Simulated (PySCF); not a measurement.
A PySCF script (with the pyscf-properties extension) for the NMR shieldings of SMILES O1C[C@H]([SiH2]C)OB1C, C4H11BO2Si, on a GFN2-xTB geometry:

```python
import basis_set_exchange as bse
import numpy as np
from pyscf import gto, dft
from pyscf.prop import nmr

atoms = """
C    -1.902179    0.639501    1.162855
Si   -1.900945   -0.955503    0.138510
C    -0.257869   -1.036365   -0.836288
C     0.036872    0.159894   -1.768023
O     1.124612    0.835347   -1.172833
B     1.525883    0.141472   -0.063027
C     2.735893    0.582652    0.854699
O     0.769159   -0.966048    0.159623
H    -1.064565    0.647813    1.856047
H    -1.813689    1.520734    0.531639
H    -2.815925    0.739809    1.741906
H    -1.957057   -2.136679    1.002708
H    -3.000024   -0.961309   -0.839610
H    -0.127832   -1.982509   -1.371360
H    -0.807158    0.853580   -1.848386
H     0.325823   -0.157421   -2.776622
H     3.680180    0.451959    0.332340
H     2.662508    1.633654    1.119580
H     2.776507   -0.001331    1.768779
"""
names = dict.fromkeys(["C", "Si", "O", "B", "H"], "pcSseg-1")
basis = {el: gto.basis.parse(bse.get_basis(n, elements=[el], fmt="nwchem")) for el, n in names.items()}
mol = gto.M(atom=atoms, basis=basis, charge=0, verbose=0)
mf = dft.RKS(mol, xc="PBE0")
mf.grids.level = 2
mf.grids.alignment = dft.numint.BLKSIZE   # the property module wants whole blocks of grid points
mf.conv_tol = 1e-9
mf.kernel()

calc = nmr.RKS(mf)   # GIAO
C = mf.mo_coeff
Co = C[:, mf.mo_occ > 0]
resp = mf.gen_response(singlet=True, hermi=2)
def vind(x):   # induced exchange potential for any number of trial vectors
    d = np.einsum("pi,xij,qj->xpq", C, 2 * x.reshape(-1, C.shape[1], Co.shape[1]), Co, optimize=True)
    return np.einsum("xpq,pi,qj->xij", resp(d - d.transpose(0, 2, 1)), C, Co, optimize=True).ravel()
mo1, _ = nmr.rhf.solve_mo1(calc, with_cphf=vind)
sigma = calc.kernel(mo1)
for i, s in enumerate(sigma):   # ppm
    print("%2d %-2s %9.2f" % (i, mol.atom_pure_symbol(i), np.trace(s) / 3))
```

**Question.** Give the expected output.

**Answer.** 
```
 0 C     200.05
 1 Si    393.79
 2 C     117.43
 3 C     116.07
 4 O     200.83
 5 B      67.31
 6 C     193.00
 7 O     199.83
 8 H      31.46
 9 H      31.64
10 H      31.62
11 H      27.42
12 H      27.73
13 H      27.21
14 H      27.43
15 H      27.01
16 H      31.49
17 H      31.47
18 H      31.42
```

These numbers come from an equivalent density-fitted implementation of the same equations, which agrees with the script to about 0.01 ppm for H and up to a few tenths of a ppm for heavy atoms, so last digits may differ.

Size and cost of the density-fitted run: 198 basis functions, 38 s wall time on 1 thread of an Arm Neoverse V1, shared host; peak memory 0.88 GiB.
